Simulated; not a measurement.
Geometry (Å), basis def2-SVP:
```xyz
15

C      2.59631     0.62596    -0.25361
C      1.31592    -0.04889     0.23482
C      0.03884     0.55295    -0.34619
C     -1.20697    -0.28533     0.02169
O     -1.15577    -1.50752    -0.31885
C     -2.22642     0.37581     0.67529
H      2.60869     1.69073     0.00238
H      2.68265     0.55417    -1.34244
H      3.49295     0.17068     0.18132
H      1.31942    -1.11028    -0.02393
H      1.26565     0.00573     1.32848
H      0.12397     0.55548    -1.44167
H     -0.07067     1.59375    -0.02063
H     -2.15324     1.43019     0.91384
H     -3.12936    -0.15331     0.96146
```

Output of a run of the program:

```
WARN dft: RAYON_NUM_THREADS=12 ignored (pool sized by the plan → 12); use --threads N
Functional definition: PBE0
integrals: 0.07 GiB planned
1455 factors; their error is unknown
0.18 GiB of the device are held for the grids
0.60 GiB of device memory are held for the factors and their scratch space
mean field: 0.48 GiB planned
mean field evaluation 1: about -7358.9635 eV, gradient 4.9e1 eV
mean field evaluation 2: about -7357.6508 eV, gradient 5.5e1 eV
mean field evaluation 4: about -7364.7213 eV, gradient 2.9e0 eV
mean field evaluation 8: about -7364.7371 eV, gradient 4.4e-2 eV
mean field evaluation 16: about -7364.7168 eV, gradient 4.0e-5 eV
mean field -7364.71676530 eV, -270.6483491404 hartree, gradient 4.0e-5 eV, S^2 0.000000; 0 other end points of the search recorded, 0 dependent functions left out
reference -7364.71678984 eV, -270.6483500423 hartree; 24, 24 occupied and 105, 105 virtual orbitals, 1455 factors
Total energy: -7364.71678984 eV, -270.6483500423 hartree
```

Task: Write an input that produces this run.

Result: This is not unique; one that fits is 
Input:
```yaml
crystal:
  periodic: [false, false, false]
  atoms:
    - {symbol: C, position_ang: [2.59631236, 0.62596370, -0.25360935]}
    - {symbol: C, position_ang: [1.31592218, -0.04889363, 0.23481991]}
    - {symbol: C, position_ang: [0.03883974, 0.55295131, -0.34619327]}
    - {symbol: C, position_ang: [-1.20696771, -0.28533131, 0.02168604]}
    - {symbol: O, position_ang: [-1.15577481, -1.50751758, -0.31884685]}
    - {symbol: C, position_ang: [-2.22641624, 0.37580949, 0.67528986]}
    - {symbol: H, position_ang: [2.60869363, 1.69073342, 0.00238013]}
    - {symbol: H, position_ang: [2.68265443, 0.55416888, -1.34244021]}
    - {symbol: H, position_ang: [3.49294779, 0.17067522, 0.18131672]}
    - {symbol: H, position_ang: [1.31941784, -1.11028341, -0.02393423]}
    - {symbol: H, position_ang: [1.26565152, 0.00573415, 1.32848146]}
    - {symbol: H, position_ang: [0.12396770, 0.55548372, -1.44166776]}
    - {symbol: H, position_ang: [-0.07067303, 1.59374512, -0.02062665]}
    - {symbol: H, position_ang: [-2.15324412, 1.43019421, 0.91384166]}
    - {symbol: H, position_ang: [-3.12935932, -0.15330794, 0.96146451]}
basis:
  gaussian:
    orbitals: def2-SVP
hamiltonian:
  xc: {name: PBE0}
total_charge: -1
```
